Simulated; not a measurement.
# Worked example: the step energy

An elementary step of C2H6BFO, closed shell (C₂H₆BFO ([CH3][O][B]([CH3])[F]) → CH₂BF ([CH2][B][F]) + CH₄O ([CH3][OH]) (still joined by a long B–O bond); B–O, C–H broken or loosened, O–H formed or tightened). “Start” and “end” are the PBE0-D4/def2-TZVP structures reached by relaxing down either side of its saddle point, with the molecules still in contact.

Computed with an electronic-structure code (basis: def2-TZVPP and def2-QZVPP); correlated methods freeze the cores.

Energies in eV:

| quantity | end | start |
| --- | --- | --- |
| Hartree–Fock, triple zeta (X = 3) | -7573.82582 | -7577.20592 |
| Hartree–Fock, quadruple zeta (X = 4) | -7574.18694 | -7577.56091 |
| MP2 correlation, X = 3 | -25.57003 | -25.31580 |
| MP2 correlation, X = 4 | -27.53621 | -27.27739 |
| CCSD(T) correlation, X = 3 | -27.41011 | -27.13733 |

Work out the step energy at the basis limit: extrapolate Hartree–Fock as E(X) = E∞ + A exp(−7.88 √X) and the MP2 correlation as E(X) = E∞ + B X^−2.97 (the exponents that Neese and Valeev fitted for def2-TZVPP and QZVPP), then add CCSD(T) − MP2 in triple zeta.

Each step is linear, so take the differences first (end − start): Hartree–Fock 3.38010 (X = 3) and 3.37397 (X = 4); MP2 correlation -0.25423 and -0.25882; CCSD(T) correlation -0.27278.
Two points give E∞ = E(4) + w [E(4) − E(3)], with w = 1/(exp(7.88 (2 − √3)) − 1) = 0.1377 for Hartree–Fock and w = 1/((4/3)^2.97 − 1) = 0.7407 for the correlation.
Hartree–Fock: 3.37397 + 0.1377 × (-0.00613) = 3.3731 eV.
MP2 correlation: -0.25882 + 0.7407 × (-0.00459) = -0.2622 eV.
CCSD(T) − MP2: -0.27278 − (-0.25423) = -0.0186 eV.
Sum: 3.3731 + (-0.2622) + (-0.0186) = 3.0923 eV, or 71.31 kcal/mol. Plain CCSD(T) in triple zeta gives 3.1073 eV, so the larger basis shifts the result by -0.0150 eV.

T1 diagnostic: at most 0.013.

Labels in which every atom is bracketed show which atoms are joined, not bond orders.

For scale, one of the runs: CCSD(T)/def2-TZVPP, 239 basis functions, launched by `dft run in.yaml --threads 4 --pin off --events-out ev --progress --plain --max-ram 9574MiB`. The run took 2.2 min on 4 CPU threads of an Arm Neoverse V2 (shared host), with 4.9 GiB of host memory at its peak.
